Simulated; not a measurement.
Program: an electronic-structure code.

input.yaml

```yaml
crystal:
  periodic: [false, false, false]
  atoms:
    - { symbol: C, position_ang: [-0.9281, 0.785657, -0.045743] }
    - { symbol: C, position_ang: [0.049864, -0.211878, 0.55699] }
    - { symbol: B, position_ang: [1.15054, -0.842153, -0.346297] }
    - { symbol: Cl, position_ang: [1.298804, -0.448864, -2.051089] }
    - { symbol: H, position_ang: [-1.496043, 0.338377, -0.875644] }
    - { symbol: H, position_ang: [-1.653368, 1.148316, 0.698176] }
    - { symbol: H, position_ang: [-0.404104, 1.662309, -0.456094] }
    - { symbol: H, position_ang: [-0.479574, -1.072352, 1.014432] }
    - { symbol: H, position_ang: [0.590838, 0.222458, 1.422081] }
    - { symbol: H, position_ang: [1.954343, -1.633171, 0.086087] }
basis:
  gaussian: { orbitals: def2-SVP }
hamiltonian:
  xc: pbe0
neb:
  order_check: false
  images: 3
  f_tol: 0.05
  max_iterations: 8
  climbing: true
  final_atoms:
    - { symbol: C, position_ang: [-0.90567788, 0.81132934, -0.04537687] }
    - { symbol: C, position_ang: [0.20767723, -0.02982903, 0.56060399] }
    - { symbol: B, position_ang: [1.00652715, -1.00852815, -0.34993217] }
    - { symbol: Cl, position_ang: [0.66690527, -1.1772699, -2.06424502] }
    - { symbol: H, position_ang: [-0.52566164, 1.4597431, -0.84968455] }
    - { symbol: H, position_ang: [-1.68866805, 0.17881688, -0.49106593] }
    - { symbol: H, position_ang: [-1.38556382, 1.45718829, 0.70539868] }
    - { symbol: H, position_ang: [0.9734053, 0.60452197, 1.05196962] }
    - { symbol: H, position_ang: [-0.16439685, -0.64942633, 1.40193973] }
    - { symbol: H, position_ang: [1.8986533, -1.69784715, 0.08329153] }
  initial_path:
    images:
      - { positions_ang: [[-0.9281, 0.785657, -0.045743], [0.049864, -0.211878, 0.55699], [1.15054, -0.842153, -0.346297], [1.298804, -0.448864, -2.051089], [-1.496043, 0.338377, -0.875644], [-1.653368, 1.148316, 0.698176], [-0.404104, 1.662309, -0.456094], [-0.479574, -1.072352, 1.014432], [0.590838, 0.222458, 1.422081], [1.954343, -1.633171, 0.086087]] }
      - { positions_ang: [[-0.87446131, 0.80196033, 0.02874217], [-0.00258652, -0.23387573, 0.64448066], [1.1107737, -0.8017202, -0.2994314], [1.03076422, -1.01330565, -1.94812385], [-1.43298615, 0.41309531, -0.86286025], [-1.65285728, 1.18288043, 0.74807984], [-0.29895722, 1.69649986, -0.30740868], [-0.39549224, -1.13023027, 0.33290152], [0.50273644, 0.18426547, 1.56597241], [2.09626636, -1.15087055, 0.10054657]] }
      - { positions_ang: [[-0.82082262, 0.81826365, 0.10322734], [-0.05503705, -0.25587346, 0.73197133], [1.0710074, -0.76128739, -0.25256579], [0.76272443, -1.57774731, -1.8451587], [-1.36992929, 0.48781361, -0.8500765], [-1.65234655, 1.21744487, 0.79798369], [-0.19381044, 1.73069073, -0.15872335], [-0.31141047, -1.18810854, -0.34862896], [0.41463488, 0.14607295, 1.70986381], [2.23818971, -0.66857011, 0.11500614]] }
      - { positions_ang: [[-0.86325025, 0.8147965, 0.02892523], [0.07632009, -0.14285125, 0.64628766], [1.03876727, -0.88490777, -0.30124898], [0.71481485, -1.37750861, -1.95470186], [-0.94779547, 0.97377835, -0.84988052], [-1.6705073, 0.69813087, 0.15345888], [-0.78968713, 1.59393951, 0.27333766], [0.33099741, -0.29179328, 0.35167033], [0.12511901, -0.25167669, 1.55590177], [2.06842151, -1.18320863, 0.09914884]] }
      - { positions_ang: [[-0.90567788, 0.81132934, -0.04537687], [0.20767723, -0.02982903, 0.56060399], [1.00652715, -1.00852815, -0.34993217], [0.66690527, -1.1772699, -2.06424502], [-0.52566164, 1.4597431, -0.84968455], [-1.68866805, 0.17881688, -0.49106593], [-1.38556382, 1.45718829, 0.70539868], [0.9734053, 0.60452197, 1.05196962], [-0.16439685, -0.64942633, 1.40193973], [1.8986533, -1.69784715, 0.08329153]] }
  spring: -5.0
```

Command:

```bash
$ dft run input.yaml --threads 2 --pin off --max-ram 3072MiB --backend cpu --events-out ev --progress --plain --runs-dir out
```

Task: Does this input run?

Result: The input was rejected before any iteration.

```
Error: invalid value for `neb.spring`: must be finite and > 0; got -5 eV/Å²
```

Run time: the PBE0/def2-SVP path search behind this (10 atoms in its input) lasted 0.04 s of wall time on 2 threads of AMD EPYC 9R14 (Zen 4). The host was shared, so the time is rough. The program was a development build.
